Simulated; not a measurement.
Spin states of ZrO, started linear. Each multiplicity (1, 3) was relaxed separately, from its own r2SCANh/def2-TZVP with def2 ECPs geometry; that of the singlet:

```xyz
2

Zr    -0.0010     0.0126    -0.8602
O      0.0010    -0.0126     0.8602
```

Charge 0. Energies are electronic, without zero-point terms. Runs at multiplicity 5 are not shown (unconverged, doubtful or too high), so this orders the listed states alone. The multiplicity alone is fixed; the spatial state is the one that the search reached.

Results with frozen-core CCSD(T)/def2-TZVP with def2 ECPs (restricted for the singlet, unrestricted otherwise):

```tsv
state	ΔE (kcal/mol)	<S²> of the reference	point group	bonding	Hessian
singlet	0.0	0.00	C∞v	same bonds	minimum
triplet	9.8	2.03	C∞v	same bonds	minimum
```

- singlet: Distances (Å): Zr1–O2 1.730.
- triplet: Bond lengths (Å): Zr1–O2 1.747.

Frozen orbitals beyond the core potentials: 1. Spin–orbit coupling is left out, which matters for heavy atoms.
singlet: The log notes that the restricted HF determinant, a minimum among restricted ones, is lowered by spin polarisation, as is common in HF with low-lying triplets, stretched bonds or diradicals.
